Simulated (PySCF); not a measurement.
[Zr(formamidinato)(Br)3], neutral singlet in the gas phase. 

Cartesian coordinates (Å):
```xyz
10

Zr     0.0064     0.0327     0.0106
C     -0.7596     1.7138     1.9370
N      0.4462     1.1638     1.9134
N     -1.5267     1.3191     0.9153
H     -1.1031     2.4294     2.7186
H      1.1199     1.3936     2.6458
H     -2.4796     1.6708     0.8122
Br     0.5863    -2.2145     0.9588
Br     1.8658     1.0524    -1.3226
Br    -1.7009    -0.5505    -1.7644
```
Charge 0, spin multiplicity 1.

All levels are single points at this geometry (BP86-D3(BJ)/def2-SVP); Pople sets use spherical d functions. Orbital energies aren't observables, and empty levels follow the basis.

```json
[
 {"level": "B3LYP-D3(BJ)/def2-TZVP in PySCF", "HOMO (eV)": "-7.59", "LUMO (eV)": "-2.60", "gap (eV)": "4.99", "dipole (D)": "5.88", "vertical IE, Delta-SCF (eV)": "–"},
 {"level": "TPSSh-D3(BJ)/def2-TZVP in PySCF", "HOMO (eV)": "-7.11", "LUMO (eV)": "-2.81", "gap (eV)": "4.30", "dipole (D)": "5.86", "vertical IE, Delta-SCF (eV)": "–"},
 {"level": "B3LYP/6-31G* (LANL2DZ on Zr) in PySCF", "HOMO (eV)": "-7.46", "LUMO (eV)": "-2.80", "gap (eV)": "4.66", "dipole (D)": "6.34", "vertical IE, Delta-SCF (eV)": "9.36"},
 {"level": "B3LYP/LANL2DZ in PySCF", "HOMO (eV)": "-7.67", "LUMO (eV)": "-2.98", "gap (eV)": "4.69", "dipole (D)": "6.84", "vertical IE, Delta-SCF (eV)": "–"},
 {"level": "M06-2X/6-31G* (LANL2DZ on Zr) in PySCF", "HOMO (eV)": "-9.03", "LUMO (eV)": "-1.99", "gap (eV)": "7.04", "dipole (D)": "6.64", "vertical IE, Delta-SCF (eV)": "–"},
 {"level": "PBE/6-31G* (LANL2DZ on Zr) in PySCF", "HOMO (eV)": "-6.43", "LUMO (eV)": "-3.35", "gap (eV)": "3.09", "dipole (D)": "6.06", "vertical IE, Delta-SCF (eV)": "–"}
]
```
